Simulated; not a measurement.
A set of 12 reactions (ligand exchange), with CCSD(T)/CBS values in kJ/mol:

| reaction | ΔE |
| --- | --- |
| `NC[SiH2]P` + `[SiH3]S` → `NC[SiH2]S[SiH3]` + PH₃ | -47.8 |
| `C=C[Si@@H](O)[Si@@H](O)F` + CH₃SH → `CS[SiH](O)F` + `C=C[SiH2]O` | -84.9 |
| `[BH2][GeH]1[O]C[O]1` + `Cl[SiH]1N[SiH2]1` → `BN1[SiH2][SiH]1Cl` + `C1[O][GeH2][O]1` | -123.0 |
| `CB[SiH2]BC` + `FCS` → `CBSCF` + `CB[SiH3]` | -111.8 |
| `F[SiH2]SS` + `BC(=C)S` → `BC(=C)S[SiH2]F` + `SS` | 3.6 |
| `[CH3][AlH][SiH](C)S` + H₂Se → `C[SiH](S)[SeH]` + `[CH3][AlH2]` | -68.7 |
| `[NH2][Zn][AlH][Cl]` + CH₃OH → `C[O][Zn][NH2]` + `[AlH2][Cl]` | 10.5 |
| `[SiH3]C([SiH3])=[Se]` + `C=CNC` → `C=CN(C)[SiH3]` + `[SiH3]C=[Se]` | -49.6 |
| `C=C[SiH2]N` + H₂S → `C=C[SiH2]S` + NH₃ | -15.2 |
| `BN(B)C` + `N=C(O)[SiH3]` → `B/N=C(/O)[SiH3]` + `BNC` | -9.6 |
| `F[C](=[Se])[InH2]` + `[SiH3]N[SiH3]` → `[SiH3][N]([SiH3])[InH2]` + `FC=[Se]` | -37.9 |
| `CBOC` + `CNC` → `CBN(C)C` + CH₃OH | 0.0 |

Isolated molecules relaxed with PBE0-D4/def2-TZVP; ΔE leaves out vibrations. CBS: MP2 limit from def2 TZ/QZ plus the TZ coupled-cluster correction, frozen cores. This one scheme is used for every species. DFT in def2-TZVPP. B3LYP here is the variant with VWN-RPA as its local correlation; programs differ in this. def2 core potentials past Kr. For Ge, In, Se outer-core shells are correlated without core-valence functions, which leaves a few kJ/mol of doubt a bond. Scalar relativity is left out up to krypton. Each species was taken in one conformer, which may not be the lowest.

Problem. Give the mean, mean absolute and largest difference (level minus CCSD(T)/CBS, kJ/mol) for: r2SCAN-D4, PBE0-D4, B3LYP-D4, ωB97X-V, PBE, PBE0, B3LYP, HF/def2-TZVPP, MP2/def2-TZVPP, CCSD/def2-TZVPP, CCSD(T)/def2-TZVPP, MP2/def2-QZVPP, HF/CBS(def2), CCSD/CBS(def2). (Estimate.)

Solution. The program gave:
```csv
level,mean,mean absolute,largest
r2SCAN-D4,0.5,3.9,-16.2
PBE0-D4,2.8,6.0,14.7
B3LYP-D4,0.3,4.4,-15.7
ωB97X-V,1.3,2.3,5.4
PBE,4.9,10.0,-24.4
PBE0,4.1,7.2,15.1
B3LYP,2.7,6.2,-17.7
HF/def2-TZVPP,2.2,6.5,20.3
MP2/def2-TZVPP,-4.3,4.5,-8.3
CCSD/def2-TZVPP,1.0,2.1,4.8
CCSD(T)/def2-TZVPP,0.3,1.5,5.1
MP2/def2-QZVPP,-4.6,4.8,-10.4
HF/CBS(def2),1.8,7.2,20.7
CCSD/CBS(def2),0.8,1.2,2.5
```

The largest T1 diagnostic in the set is 0.018, for `F[C](=[Se])[InH2]` (customary mark 0.02).

CCSD(T)/CBS is a level of theory with its own doubt, and the functionals carry their triple-zeta basis error, so these figures describe this set and don't rank the functionals.

Wall-clock times of runs on species here (3 to 15 atoms): PBE0-D4/def2-TZVPP single point (47 runs), 0.25 to 6.5 s each on 2 to 4 threads, plus one NVIDIA H100 GPU for 2 of the runs; wB97X-V/def2-TZVPP single point (47 runs), 0.45 to 18 s each on 2 to 4 threads, plus one NVIDIA H100 GPU for 2 of the runs; MP2/def2-QZVPP single point (34 runs), 4.3 to 51 s each on 2 to 4 threads, plus one NVIDIA H100 GPU for 4 of the runs; PBE0-D4/def2-TZVP vibrational analysis (37 runs), 2.9 s to 5.3 min each on 2 to 4 threads, plus one NVIDIA H100 GPU for 2 of the runs. They ran on various AMD EPYC, Arm Neoverse and Intel Xeon processors (where recorded). Some hosts and some GPUs were shared, so the times are rough. The program was a development build.
